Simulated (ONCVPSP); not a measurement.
# Cutoff test, magnesium, ONCV

```json
{
  "Element": "magnesium (Mg)",
  "Generator": "ONCVPSP 4.0.1",
  "Type": "optimised norm-conserving Vanderbilt (ONCV)",
  "Functional": "PBEsol",
  "Relativity": "scalar-relativistic",
  "Frozen core": "[Ne]",
  "Valence charge": "2",
  "Reference configuration": "3s2",
  "Partial waves": "3s: rc 2.65 bohr, ncon 4, nbas 7, qcut 2.4 1/bohr, 2 projectors, debl 3.4 Ha; p scattering state at 0.04 Ha: rc 2.50 bohr, ncon 4, nbas 8, qcut 3.7 1/bohr, 2 projectors, debl 2.9 Ha; d scattering state at 0.11 Ha: rc 2.10 bohr, ncon 4, nbas 7, qcut 4 1/bohr, 2 projectors, debl 0.8 Ha",
  "Local potential": "polynomial inside 1.35 bohr (lpopt 5, dvloc0 0 Ha)",
  "Core correction": "none"
}
```

In the p channel the program set the typed energies aside and used 0.050, 2.950 Ha.

Task: For each optimised wave give the share of its norm inside rc, the residual kinetic energy above qcut (Ha) and the cutoffs (Ha) for errors of 10, 1, 0.1 and 0.01 mHa per electron.

Result:

```
         wave  norm inside rc  residual KE  10 mHa  1 mHa  0.1 mHa  0.01 mHa
           3s           0.392      1.2e-03     1.3    3.0     13.7      17.4
s projector 2           0.198      2.5e-01    15.5   23.1     26.8      35.2
p projector 1           0.327      1.6e-06     0.9    1.6      3.5       5.6
p projector 2           0.169      3.2e-03     6.0    7.5     20.9      38.9
d projector 1           0.022      6.4e-05     1.0    3.5      7.3      25.3
d projector 2           0.241      3.0e-03     6.2    9.5     18.8      34.8
```

The occupied waves need 3.0 Ha and 14 Ha for 1 and 0.1 mHa. The cutoffs count occupied waves only; projector 2 of the s channel, the hardest unoccupied one, needs 23 Ha at the loose tolerance. Note: no bound ghost flagged; GHOST(+) flagged for s at 102.8 eV. 1 of 4 tests not solved or not reliable.

Run time: the ONCVPSP run behind this took 2.9 s of wall time on one thread (processor not recorded).
